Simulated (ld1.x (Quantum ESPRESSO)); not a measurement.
Pseudopotential generation for Si (Z = 14): TM, PW91, scalar-relativistic.

Input for ld1.x (Quantum ESPRESSO) 7.5:

```
&input
   title='Si', zed=14., rel=1, dft='PW91', iswitch=3,
   config='[Ne] 3s1.75 3p2.25 3d-2',
   nld=3, rlderiv=1.00, eminld=-12.0, emaxld=5.0, deld=0.04
 /
 &inputp
   pseudotype=2, tm=.true., lloc=-1, rcloc=0.65,
   nlcc=.true., new_core_ps=.true.,
   file_pseudopw='Si.UPF', file_wfcaegen='ae.wfc', file_wfcncgen='nc.wfc', file_beta='beta', file_chi='chi'
 /
3
2S  1  0   2.00   0.00  0.90  0.90  0.0
2P  2  1   6.00   0.00  0.50  0.50  0.0
3D  3  2  -2.00   0.30  0.80  0.80  0.0
 &test
   configts(1)='2s2 2p6 3s1.75 3p2.25'
 /
```

Command:

```bash
ld1.x < Si.in > Si.out
```

Output (shortened: banner, matrices, multipoles, cross overlaps and the repeated all-electron block are left out):

```
Program LD1 v.7.5
     --------------------------- All-electron run ----------------------------

     Si
     scalar relativistic calculation

     atomic number is 14.00
     dft =PW91   lsd =0 sic =0 latt =0  beta=0.20 tr2=1.0E-14
     Exchange-correlation= PW91
                           (   1   4   2   2   0   0   0)
     mesh =1141 r(mesh) = 100.57892 a.u. xmin = -7.00 dx = 0.01250
     1 Ry =  13.60569312 eV, c = 137.03599908

     n l     nl                  e(Ry)          e(Ha)          e(eV)
     1 0     1S 1( 2.00)      -131.3554       -65.6777     -1787.1812
     2 0     2S 1( 2.00)       -10.2888        -5.1444      -139.9861
     2 1     2P 1( 6.00)        -7.0666        -3.5333       -96.1457
     3 0     3S 1( 1.75)        -0.8124        -0.4062       -11.0532
     3 1     3P 1( 2.25)        -0.3138        -0.1569        -4.2693

     final scf error:  3.0E-15 reached in  26 iterations

     Etot =    -579.814611 Ry,    -289.907306 Ha,   -7888.779667 eV

     Ekin =     581.222878 Ry,     290.611439 Ha,    7907.940108 eV
     Encl =   -1383.563869 Ry,    -691.781934 Ha,  -18824.345417 eV
     Eh   =     264.075239 Ry,     132.037619 Ha,    3592.926660 eV
     Exc  =     -41.548858 Ry,     -20.774429 Ha,    -565.301018 eV

     normalization and overlap integrals

     s(1S/1S) =  1.000000  <r> =   0.1113  <r2> =    0.0167  r(max) =   0.0723
     s(2S/2S) =  1.000000  <r> =   0.5680  <r2> =    0.3857  r(max) =   0.4543
     s(2P/2P) =  1.000000  <r> =   0.5373  <r2> =    0.3645  r(max) =   0.3861
     s(3S/3S) =  1.000000  <r> =   2.1526  <r2> =    5.3984  r(max) =   1.7744
     s(3P/3P) =  1.000000  <r> =   2.7703  <r2> =    9.2525  r(max) =   2.1403

     ------------------------ End of All-electron run ------------------------

     --------------------- Generating NC pseudopotential ---------------------

      Generating local potential from pseudized AE potential:
      Matching radius rcloc =   0.6500

      Local pseudo, rcloc= 0.645 Estimated cut-off energy=    57.18 Ry

      Computing core charge for nlcc:

       r > 0.16 : true rho core
      Core charge pseudized with two Bessel functions
      Integrated core pseudo-charge :   5.62

      Wfc   2S  rcut= 0.892  Using Troullier-Martins method

      Wfc   2P  rcut= 0.502  Using Troullier-Martins method

      Wfc   3D  rcut= 0.807  Using Troullier-Martins method

     ------------------- End of pseudopotential generation -------------------

     Computing logarithmic derivative in   1.00472
     Computing logarithmic derivative in   1.00472
     Computing the partial wave expansion
     R is outside the sphere for l=    0 j= 0.00
     R is outside the sphere for l=    1 j= 0.00
     R is outside the sphere for l=    2 j= 0.00

     ---------------------- Testing the pseudopotential ----------------------

     Si
     scalar relativistic calculation

     atomic number is 14.00   valence charge is 12.00
     dft =PW91   lsd =0 sic =0 latt =0  beta=0.20 tr2=1.0E-14
     mesh =1141 r(mesh) = 100.57892 xmin = -7.00 dx = 0.01250

     n l     nl             e AE (Ry)        e PS (Ry)    De AE-PS (Ry)
     1 0     2S   1( 2.00)      -10.28879      -10.28880        0.00001
     2 1     2P   1( 6.00)       -7.06658       -7.06692        0.00035
     2 0     3S   1( 1.75)       -0.81240       -0.82407        0.01167  !
     3 1     3P   1( 2.25)       -0.31379       -0.31233       -0.00145

     eps = 2.0E-15  iter = 12

     Etot =    -579.814611 Ry,    -289.907306 Ha,   -7888.779667 eV
     Etotps =  -218.332047 Ry,    -109.166023 Ha,   -2970.558826 eV

     Ekin =     160.133323 Ry,      80.066662 Ha,    2178.724857 eV
     Encl =    -441.579698 Ry,    -220.789849 Ha,   -6007.997860 eV
     Ehrt =     146.004121 Ry,      73.002061 Ha,    1986.487266 eV
     Ecxc =     -38.484087 Ry,     -19.242044 Ha,    -523.602681 eV
     (Ecc =     -13.131441 Ry,      -6.565721 Ha,    -178.662362 eV)
     Epseu=     -44.405706 Ry,     -22.202853 Ha,    -604.170408 eV

     ---------------------- End of pseudopotential test ----------------------
```

ld1.x takes every shell without a wave as core, so the model core holds the 3p, 3s electrons as well and exchange and correlation see them twice. This cancels in the reference configuration, but the file is broken for other ones, and its errors say nothing about a proper core correction.

Generation and configuration tests took about 1.2 s on one core of a shared server CPU.

Transferability test of the new file with ld1.x, input:

```
&input
   title='Si', zed=14., rel=1, dft='PW91', iswitch=2,
   config='[Ne] 3s1.75 3p2.25 3d-2'
 /
 &test
   file_pseudo='Si.UPF', nconf=8,
   configts(1)='2s2 2p6 3s1.75 3p2.25',
   configts(2)='2s2 2p6 3s2 3p2',
   configts(3)='2s2 2p6 3s2 3p1',
   configts(4)='2s2 2p6 3s2 3p0',
   configts(5)='2s2 2p5 3s2 3p2',
   configts(6)='2s2 2p6 3s1 3p0',
   configts(7)='2s2 2p6 3s2 3p1.5',
   configts(8)='2s2 2p6 3s1 3p3'
 /
```

```bash
ld1.x < Si.test.in > Si.test.out
```

Pseudopotential blocks of its output, shortened (energy terms left out):

```
     ---------------------- Testing the pseudopotential ----------------------

     n l     nl             e AE (Ry)        e PS (Ry)    De AE-PS (Ry)
     1 0     2S   1( 2.00)      -10.28879      -10.28880        0.00001
     2 1     2P   1( 6.00)       -7.06658       -7.06692        0.00035
     2 0     3S   1( 1.75)       -0.81240       -0.82407        0.01167  !
     3 1     3P   1( 2.25)       -0.31379       -0.31233       -0.00145

     eps = 2.1E-15  iter = 12

     Etot =    -579.814611 Ry,    -289.907306 Ha,   -7888.779667 eV
     Etotps =  -218.332047 Ry,    -109.166023 Ha,   -2970.558826 eV

     ---------------------- End of pseudopotential test ----------------------

          ---------------------- Testing the pseudopotential ----------------------

     n l     nl             e AE (Ry)        e PS (Ry)    De AE-PS (Ry)
     1 0     2S   1( 2.00)      -10.25763      -10.25681       -0.00082
     2 1     2P   1( 6.00)       -7.03562       -7.03489       -0.00073
     2 0     3S   1( 2.00)       -0.79801       -0.80917        0.01116  !
     3 1     3P   1( 2.00)       -0.30256       -0.30144       -0.00112

     eps = 4.3E-15  iter = 12

     Etot =    -579.938870 Ry,    -289.969435 Ha,   -7890.470300 eV
     Etotps =  -218.459484 Ry,    -109.229742 Ha,   -2972.292694 eV
     dEtot_ae =      -0.124259 Ry
     dEtot_ps =      -0.127437 Ry,   Delta E=       0.003178 Ry

     ---------------------- End of pseudopotential test ----------------------

          ---------------------- Testing the pseudopotential ----------------------

     n l     nl             e AE (Ry)        e PS (Ry)    De AE-PS (Ry)
     1 0     2S   1( 2.00)      -10.95717      -10.96412        0.00695  !
     2 1     2P   1( 6.00)       -7.73632       -7.74275        0.00643  !
     2 0     3S   1( 2.00)       -1.40311       -1.43267        0.02956  !
     3 1     3P   1( 1.00)       -0.86037       -0.87883        0.01846  !

     eps = 5.9E-16  iter = 12

     Etot =    -579.366894 Ry,    -289.683447 Ha,   -7882.688159 eV
     Etotps =  -217.879625 Ry,    -108.939813 Ha,   -2964.403318 eV
     dEtot_ae =       0.447718 Ry
     dEtot_ps =       0.452422 Ry,   Delta E=      -0.004704 Ry

     ---------------------- End of pseudopotential test ----------------------

          ---------------------- Testing the pseudopotential ----------------------

     n l     nl             e AE (Ry)        e PS (Ry)    De AE-PS (Ry)
     1 0     2S   1( 2.00)      -11.82592      -11.83656        0.01065  !
     2 1     2P   1( 6.00)       -8.60738       -8.61633        0.00894  !
     2 0     3S   1( 2.00)       -2.10268       -2.16233        0.05965  !
     3 1     3P   1( 0.00)       -1.51253       -1.56202        0.04949  !

     eps = 1.7E-16  iter = 12

     Etot =    -578.186947 Ry,    -289.093474 Ha,   -7866.634175 eV
     Etotps =  -216.666822 Ry,    -108.333411 Ha,   -2947.902291 eV
     dEtot_ae =       1.627664 Ry
     dEtot_ps =       1.665225 Ry,   Delta E=      -0.037561 Ry

     ---------------------- End of pseudopotential test ----------------------

          ---------------------- Testing the pseudopotential ----------------------

     n l     nl             e AE (Ry)        e PS (Ry)    De AE-PS (Ry)
     1 0     2S   1( 2.00)      -12.36349      -12.39386        0.03037  !
     2 1     2P   1( 5.00)       -9.22463       -9.22847        0.00384
     2 0     3S   1( 2.00)       -1.64230       -1.66691        0.02462  !
     3 1     3P   1( 2.00)       -1.03675       -1.03806        0.00132

     eps = 1.4E-15  iter = 12

     Etot =    -571.837385 Ry,    -285.918692 Ha,   -7780.243976 eV
     Etotps =  -210.353175 Ry,    -105.176588 Ha,   -2862.000747 eV
     dEtot_ae =       7.977226 Ry
     dEtot_ps =       7.978872 Ry,   Delta E=      -0.001646 Ry

     ---------------------- End of pseudopotential test ----------------------

          ---------------------- Testing the pseudopotential ----------------------

     n l     nl             e AE (Ry)        e PS (Ry)    De AE-PS (Ry)
     1 0     2S   1( 2.00)      -12.93525      -12.95617        0.02092  !
     2 1     2P   1( 6.00)       -9.71880       -9.73794        0.01913  !
     2 0     3S   1( 1.00)       -2.90599       -3.02100        0.11501  !
     3 1     3P   1( 0.00)       -2.26769       -2.37019        0.10250  !

     eps = 1.3E-16  iter = 10

     Etot =    -575.684898 Ry,    -287.842449 Ha,   -7832.592058 eV
     Etotps =  -214.080192 Ry,    -107.040096 Ha,   -2912.709393 eV
     dEtot_ae =       4.129713 Ry
     dEtot_ps =       4.251855 Ry,   Delta E=      -0.122142 Ry

     ---------------------- End of pseudopotential test ----------------------

          ---------------------- Testing the pseudopotential ----------------------

     n l     nl             e AE (Ry)        e PS (Ry)    De AE-PS (Ry)
     1 0     2S   1( 2.00)      -10.58396      -10.58727        0.00331
     2 1     2P   1( 6.00)       -7.36239       -7.36556        0.00316
     2 0     3S   1( 2.00)       -1.08613       -1.10523        0.01910  !
     3 1     3P   1( 1.50)       -0.56730       -0.57474        0.00744  !

     eps = 5.9E-15  iter = 12

     Etot =    -579.722731 Ry,    -289.861365 Ha,   -7887.529573 eV
     Etotps =  -218.241853 Ry,    -109.120926 Ha,   -2969.331677 eV
     dEtot_ae =       0.091880 Ry
     dEtot_ps =       0.090194 Ry,   Delta E=       0.001686 Ry

     ---------------------- End of pseudopotential test ----------------------

          ---------------------- Testing the pseudopotential ----------------------

     n l     nl             e AE (Ry)        e PS (Ry)    De AE-PS (Ry)
     1 0     2S   1( 2.00)      -10.37884      -10.38130        0.00247
     2 1     2P   1( 6.00)       -7.15597       -7.15958        0.00361
     2 0     3S   1( 1.00)       -0.85297       -0.86616        0.01319  !
     3 1     3P   1( 3.00)       -0.34564       -0.34325       -0.00239

     eps = 2.6E-15  iter = 12

     Etot =    -579.437326 Ry,    -289.718663 Ha,   -7883.646444 eV
     Etotps =  -217.943982 Ry,    -108.971991 Ha,   -2965.278936 eV
     dEtot_ae =       0.377285 Ry
     dEtot_ps =       0.388065 Ry,   Delta E=      -0.010780 Ry

     ---------------------- End of pseudopotential test ----------------------
```
